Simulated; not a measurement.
Spin states of [SrF]+ ([F][Sr+]). Each multiplicity (1, 3) was relaxed separately, from its own PBE0/def2-TZVP with def2 ECPs geometry; that of the singlet:

```xyz
2

Sr    -0.5132    -0.4846    -0.7104
F      0.5132     0.4846     0.7104
```

Charge 1. Energies are electronic, without zero-point terms. Only these multiplicities were tried. The multiplicity alone is fixed; the spatial state is the one that the search reached.

Results with frozen-core CCSD(T)/def2-TZVP with def2 ECPs (unrestricted):

```csv
state,ΔE (kcal/mol),<S²> of the reference,point group,bonding,Hessian
singlet,0.0,0.00,C∞v,same bonds,minimum
triplet,118.0,2.00,C∞v,unit of Sr + F held by a long Sr···F bond of 3.40 Å (total charge +1),minimum
```

- singlet: Distances (Å): Sr1–F2 2.034.
- triplet: Shortest distance (Å): Sr1···F2 3.40.

Frozen orbitals beyond the core potentials: 1. Spin–orbit coupling is left out, which matters for heavy atoms.
triplet: Which piece holds the charge and spin is not read from the run.
